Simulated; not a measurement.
Task: The table gives one normalised radial function P(r) = r R(r) (large component) of Bk53+ in [Kr] 4d8 (r in bohr). Method: Dirac Kohn-Sham, PBE, spin-unpolarised, spherical densities, finite nucleus; open shells fill j = l - 1/2 first; Fermi nuclear charge, rms radius 5.82 fm (estimated from 0.836 A^(1/3) + 0.57 fm); computed with a radial shooting solver on a logarithmic mesh with Libxc functionals.

r            P
0.0007413   0.0049
0.0009424   0.0076
0.001188    0.0116
0.001511    0.0179
0.001921    0.0274
0.002442    0.0418
0.003104    0.0634
0.003914    0.0939
0.004976    0.1394
0.006326    0.2038
0.008042    0.2924
0.01022     0.4088
0.01289     0.5477
0.01639     0.7095
0.02083     0.8648
0.02649     0.9657
0.03367     0.9401
0.04246     0.7185
0.05398     0.2385
0.06862    -0.4422
0.08724    -1.0989
0.1109     -1.3551
0.141      -0.8764
0.1778      0.2524
0.226       1.5446
0.2873      2.1708
0.3653      1.8168
0.4643      0.9694
0.5856      0.3320
0.7444      0.0617
0.9464      0.0056

Which n and l does it have? It may be an empty orbital.

Result: n = 4, l = 1: the number of nodes gives n - l - 1 = 2, the rise at small r points to l (this Dirac orbital starts outside the nucleus as r^gamma with gamma = sqrt((l + 1)^2 - (Z/c)^2) = 1.87; the j = 3/2 orbital of l + 1 starts with the same power, but with a smaller coefficient, and then steepens), and the extent must fit the shell. The curve is that of 4p3/2; the two j differ most near the nucleus, where j = l - 1/2 has the larger amplitude, and in heavy atoms j = l - 1/2 is also the more compact. 4p3/2: eigenvalue -3534.0 eV, 2 radial nodes at r = 0.0590, 0.170 bohr, <r> = 0.299 bohr, 90 % of the charge inside 0.428 bohr.

The run behind this took 0.1 s of wall time on one thread (processor not recorded).
